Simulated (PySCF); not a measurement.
First hyperpolarisability: `C1=CC=C(C(C)(C)C)C=C1`, C₁₀H₁₄

Geometry:
```tsv
atom	x (Å)	y (Å)	z (Å)
C1	-1.932	-1.163	-0.816
C2	-1.346	0.034	-0.052
C3	-1.562	1.319	-0.865
C4	-2.094	0.171	1.274
C5	0.155	-0.186	0.153
C6	0.747	-0.250	1.419
C7	2.120	-0.452	1.569
C8	2.937	-0.594	0.452
C9	2.365	-0.533	-0.819
C10	0.996	-0.332	-0.962
H11	-1.466	-1.284	-1.805
H12	-1.779	-2.098	-0.257
H13	-3.014	-1.028	-0.970
H14	-1.139	2.190	-0.341
H15	-2.637	1.500	-1.020
H16	-1.087	1.260	-1.855
H17	-3.167	0.328	1.081
H18	-1.734	1.031	1.860
H19	-1.998	-0.733	1.894
H20	0.134	-0.143	2.315
H21	2.550	-0.497	2.572
H22	4.012	-0.751	0.568
H23	2.991	-0.642	-1.708
H24	0.573	-0.288	-1.968
```

Computed, not measured: PySCF, quadratic response CAM-B3LYP/def2-SVPD first hyperpolarisability, Taylor convention, gas phase. Geometry: PBE0-D3(BJ)/def2-SVP.

(1) What is the first hyperpolarisability, and how does it disperse?

(2) Which lowest excitations, dipole and polarisabilities go with it?

Answers

(1) In 10⁻³⁰ esu, Taylor convention; the vector part is βᵢ = ⅓ Σⱼ (βᵢⱼⱼ + βⱼᵢⱼ + βⱼⱼᵢ); β∥ is 3/5 of the vector part along the dipole, the dipole points from − to +:
| process | λ (nm) | β vector norm | β∥ | β HRS | depolarisation ratio |
| --- | --- | --- | --- | --- | --- |
| static β(0;0,0) | ∞ | 0.08 | -0.02 | 0.07 | 1.89 |
| second harmonic β(−2ω;ω,ω) | 1907 | 0.08 | -0.02 | 0.07 | 1.85 |
| Pockels β(−ω;ω,0) | 1907 | 0.08 | -0.02 | – | – |
| second harmonic β(−2ω;ω,ω) | 1064 | 0.08 | -0.01 | 0.07 | 1.78 |
| Pockels β(−ω;ω,0) | 1064 | 0.08 | -0.02 | – | – |

(2) S1 5.43 eV (f = 0.001); S2 6.09 eV (f = 0.019); S3 6.90 eV (f = 0.000); dipole 0.40 D; isotropic α 115.9 au static, 116.2 au at 1907 nm, 117.1 au at 1064 nm, 117.3 au at 953.5 nm, 120.8 au at 532 nm.

Run time: the PySCF run behind this (24 atoms in its input) took 87 s of wall time on one thread of AMD EPYC 7R43, with a peak memory of 1.5 GiB. The host was shared with other jobs, which can slow a run.
